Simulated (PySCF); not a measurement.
## [Yb(Cp)(OCH3)2]− at several levels of theory

Computed with PySCF 2.14.0 (density fitting, no spin-orbit coupling) at the geometry relaxed with PBE0:

```xyz
21
[Yb(Cp)(OCH3)2]− (singlet in the valence; each metal's 4f electrons, 14 of them, lie in its core potential, out of spins and levels)
Yb    0.0000   -0.0105   -0.3838
C     0.0000    1.2015    2.2203
C    -1.1462    0.3694    2.2258
C    -0.7090   -0.9751    2.2277
C     0.7090   -0.9751    2.2277
C     1.1462    0.3694    2.2258
H     0.0000    2.2942    2.2363
H    -2.1851    0.7048    2.2182
H    -1.3539   -1.8568    2.2392
H     1.3539   -1.8568    2.2392
H     2.1851    0.7048    2.2182
O     1.8431   -0.0050   -1.5659
C     2.9357    0.0030   -2.3586
H     2.9937    0.8809   -3.0562
H     3.9101    0.0263   -1.8008
H     3.0233   -0.8901   -3.0334
O    -1.8431   -0.0050   -1.5659
C    -2.9357    0.0030   -2.3586
H    -3.0233   -0.8901   -3.0334
H    -3.9101    0.0263   -1.8008
H    -2.9937    0.8809   -3.0562
```

```
level                                                              basis    state  HOMO (eV)  gap (eV)  charge on Yb1 (e)  population of f-type functions on Yb1 (polarisation alone where 4f lies in the core)  dipole about the centre of mass (D)  largest force component (eV/Å)
 PBE0      Yb lcecp-0-SVP with ECP60, C def2-SVP, H def2-SVP, O def2-SVP  singlet          –         –               0.72                                                                                  0.01                                 0.50                            0.01
   HF                                                           the same  singlet          –         –               1.08                                                                                  0.01                                 0.50                            0.69
 PBE0  Yb lcecp-0-TZVP with ECP60, C def2-TZVP, H def2-TZVP, O def2-TZVP  singlet          –         –               1.22                                                                                  0.03                                 0.64                            0.52
```

In the lcecp rows the 4f levels are missing from HOMO and gap, and the state counts the valence alone.

Charges are Mulliken's, which hang on the basis. The relaxation used the grid (50, 194), these runs (75, 302) or, all-electron (x2c bases, spin-free X2C Hamiltonian), (99, 590).

Question: What does r2SCAN with Yb lcecp-0-SVP with ECP60, C def2-SVP, H def2-SVP, O def2-SVP give here?

Answer: state singlet, charge on Yb1 (e) 0.70, population of f-type functions on Yb1 (polarisation alone where 4f lies in the core) 0.01, dipole about the centre of mass (D) 0.44, largest force component (eV/Å) 0.20. Time: 30 s on 4 threads of Arm Neoverse V2 (shared host), from an already converged density.

No frequency check is given that shows the relaxed geometry to be a minimum. An lcecp potential fixes the number of 4f electrons, so in runs with it no electron can move into or out of that shell.
